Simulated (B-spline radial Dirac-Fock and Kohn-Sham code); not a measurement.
Ionisation of each subshell: Sg⁶⁴⁺

System: seaborgium as Sg⁶⁴⁺, [Kr] 4d6 (predicted ground configuration); nuclear rms radius 5.9666 fm (A = 269).

Level of theory: ΔSCF Dirac-Fock with Breit, self-energy and vacuum polarisation, finite nucleus, configuration average; a radial atomic solver. Correlation energy is missing from these numbers. Energies are counted from the vacuum level.

All terms are in eV, carry their sign (relaxation lowers the binding energy) and add up to the binding energy; ⟨r⟩ is the mean radius of the orbital in the initial state.

```
subshell  −ε (Koopmans)  relaxation    Gaunt  retardation      QED  binding energy  ⟨r⟩ (bohr)
      1s       169900.0      -80.35  -889.37        87.05  -429.47        168587.9       0.011
      2s        36876.1      -32.77  -120.76        10.29   -78.68         36654.2       0.045
   2p1/2        35861.2      -39.66  -197.64        15.83   -12.92         35626.9       0.035
   2p3/2        27877.2      -30.31  -114.57        29.42   -11.58         27750.2       0.048
      3s        12499.1       -9.13   -27.79         2.66   -18.58         12446.2       0.116
   3p1/2        12038.3      -10.54   -43.36         2.84    -3.65         11983.6       0.108
   3p3/2        10068.9       -7.71   -25.18         6.67    -3.53         10039.1       0.129
   3d3/2         9380.2      -10.34   -18.98         1.87     1.02          9353.7       0.110
   3d5/2         9020.9       -9.29   -13.80         2.06     0.21          9000.1       0.116
      4s         5760.6       -1.53    -9.31         1.03    -6.05          5744.8       0.237
   4p1/2         5541.2       -1.74   -13.97         1.03    -1.14          5525.4       0.232
   4p3/2         4887.7       -1.25    -8.12         2.36    -1.19          4879.5       0.263
      4d         4502.8       -1.38    -4.96         0.84     0.13          4497.4       0.258
```

For the deepest level, K (1s), the Breit terms make up -0.476 % of the binding energy, QED -0.255 % and orbital relaxation -0.048 %.

Spin-orbit splittings: 2p 7876.7 eV, 3p 1944.5 eV, 3d 353.6 eV, 4p 645.9 eV.

Going to the tabulated ground configuration of the next ion removes an electron from N4,5 (4d), computed at 4497.4 eV. NIST lists 4450 ± 24 eV as the ionisation energy of this species (theoretical), -47.44 eV from the computed value. Where a p, d or f shell is open in either ion the computed value averages over both j values and all terms, while the table refers to the lowest levels; that difference holds spin-orbit splitting (largest in heavy or highly charged ions), term energies where several electrons share open shells, and correlation, and it can reach 10 % or more.
